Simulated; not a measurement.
Species: the calcium ion Ca2+. Configuration: [Ar].

Method: non-relativistic Kohn-Sham, LDA (Slater exchange, Perdew-Wang correlation), spin-unpolarised, spherical densities, point nucleus; computed with a radial shooting solver on a logarithmic mesh with Libxc functionals.

Energy parts (eV):
| part | energy |
|---|---|
| total | -18369.366 |
| kinetic | 18340.804 |
| electron-nucleus | -43261.724 |
| Hartree | 7471.544 |
| exchange-correlation | -919.990 |

Orbitals (lengths in bohr, moments of r in powers of bohr; <r^-3> diverges for s and p1/2; r(max) is where P^2 peaks; r(90%) holds 90 % of the orbital's charge):
[
 {"orbital": "1s", "occ.": "2", "eigenvalue (eV)": "-3932.242", "<r^-3>": "-", "r(max)": "0.05092", "<r^2>": "0.008073", "r(90%)": "0.138"},
 {"orbital": "2s", "occ.": "2", "eigenvalue (eV)": "-424.9220", "<r^-3>": "-", "r(max)": "0.3029", "<r^2>": "0.1603", "r(90%)": "0.573"},
 {"orbital": "2p", "occ.": "6", "eigenvalue (eV)": "-349.7834", "<r^-3>": "182.8", "r(max)": "0.2474", "<r^2>": "0.1341", "r(90%)": "0.543"},
 {"orbital": "3s", "occ.": "2", "eigenvalue (eV)": "-61.6094", "<r^-3>": "-", "r(max)": "0.9976", "<r^2>": "1.551", "r(90%)": "1.74"},
 {"orbital": "3p", "occ.": "6", "eigenvalue (eV)": "-43.1195", "<r^-3>": "19.79", "r(max)": "1.045", "<r^2>": "1.866", "r(90%)": "1.94"}
]

The highest occupied level is 3p at -43.119 eV. Summed over all electrons, <r^2> = 15.44 bohr^2, which gives a Langevin (diamagnetic) susceptibility term of -12.2 x 10^-6 cm^3/mol. Virial ratio -V/T = 2.00156.

Time and hardware: the calculation behind this took 0.06 s of wall time on one thread (processor not recorded).
